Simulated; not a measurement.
Exchange energies: the exact (Fock) value of the Kohn-Sham orbitals and density-functional approximations, as 100 (|E| - |E exact|)/|E exact|, negative where the magnitude is too small. Species: Rb [Kr] 5s1; Tl2+ [Xe] 4f14 5d10 6s1; Fe3+ [Ar] 3d5; Hf4+ [Xe] 4f14; Fr [Rn] 7s1. Method: non-relativistic Kohn-Sham, LDA (Slater exchange, Perdew-Wang correlation), spin-polarised, spherical densities, point nucleus; computed with a radial shooting solver on a logarithmic mesh with Libxc functionals. Every spin shell is full or empty, so the densities are truly spherical. Functionals are evaluated on that one density, not self-consistently.

\begin{tabular}{lrrrrr}
functional & Rb & Tl2+ & Fe3+ & Hf4+ & Fr \\ \hline
exact (hartree) & -97.7368 & -351.603 & -53.5829 & -288.197 & -394.238 \\
LDA & -5.46 & -3.77 & -6.50 & -3.83 & -3.70 \\
PBEsol & -2.49 & -1.78 & -2.89 & -1.70 & -1.77 \\
revPBE & -0.22 & -0.25 & -0.16 & -0.07 & -0.30 \\
WC & -0.94 & -0.61 & -1.18 & -0.48 & -0.63 \\
AM05 & -5.03 & -3.58 & -5.83 & -3.61 & -3.52 \\
SOGGA & -2.50 & -1.79 & -2.92 & -1.71 & -1.78 \\
B86b & +0.07 & 0.00 & +0.10 & +0.19 & -0.04 \\
TPSS & -0.11 & -0.43 & +0.09 & -0.23 & -0.48 \\
revTPSS & -0.81 & -0.89 & -0.64 & -0.74 & -0.93 \\
SCAN & +0.25 & +0.06 & +0.29 & +0.21 & +0.01 \\
MS2 & -0.44 & -0.66 & -0.20 & -0.50 & -0.70 \\
Tao-Mo & -0.67 & -0.83 & -0.43 & -0.66 & -0.87 \\
TASK & -2.41 & -1.80 & -2.66 & -1.78 & -1.79 \\
MVS & +0.04 & +0.08 & -0.04 & +0.19 & +0.03 \\
\end{tabular}

Timing: 5 timed runs behind this needed 0.21 to 0.44 s of wall time each (median 0.38 s), on one thread (processor not recorded).
